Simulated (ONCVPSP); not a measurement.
Transferability test, ONCV potential for polonium (Po)

| Item | Value |
| --- | --- |
| Element | Po (Z = 84) |
| Generator | ONCVPSP 4.0.1 |
| Type | optimised norm-conserving Vanderbilt (ONCV) |
| Functional | LDA (Perdew-Zunger) |
| Relativity | scalar-relativistic |
| Frozen core | [Kr] 4d10 4f14 |
| Valence charge | 24 |
| Reference configuration | 5s2 5p6 5d10 6s2 6p4 |
| Partial waves | 5s+6s: rc 1.50 bohr, ncon 4, nbas 8, qcut 9.8 1/bohr, 3 projectors, debl 0.5 Ha; 5p+6p: rc 1.20 bohr, ncon 5, nbas 10, qcut 12.7 1/bohr, 2 projectors; 5d: rc 1.20 bohr, ncon 4, nbas 8, qcut 7.5 1/bohr, 2 projectors, debl 1.3 Ha |
| Local potential | polynomial inside 1.10 bohr (lpopt 5, dvloc0 0 Ha) |
| Core correction | none |

In the s channel the program set the typed energies aside and used -6.325, -0.632, 0.250 Ha.

Energies are relative to the spin-unpolarised reference configuration 5s2 5p6 5d10 6s2 6p4; without spin polarisation the order of configurations can differ from experiment.

```csv
valence configuration,charge,ΔE all-electron (eV),error AE − PS (meV)
5s2 5p6 5d10 6s2 6p2,+2,26.717,-11
5s2 5p6 5d10 6s2 6p1,+3,52.592,-22
```

What are ΔE and the potential's error for 5s2 5p6 5d10 6s2 6p3?

ΔE = 9.433 eV all-electron; the error (AE − PS) is -3.7 meV.

What are ΔE and the potential's error for 5s2 5p6 5d9 6s2 6p4?

ΔE = 39.851 eV all-electron; the error (AE − PS) is -15 meV.

Levels in the configuration 5s2 5p6 5d10 6s2 6p1:

```csv
level,all-electron (eV),pseudo (eV)
5s,-201.374,-201.387
5p,-135.467,-135.463
5d,-62.273,-62.272
6s,-44.094,-44.094
6p,-30.383,-30.381
```

The ONCVPSP run behind this took 5.7 s of wall time on one thread (processor not recorded).
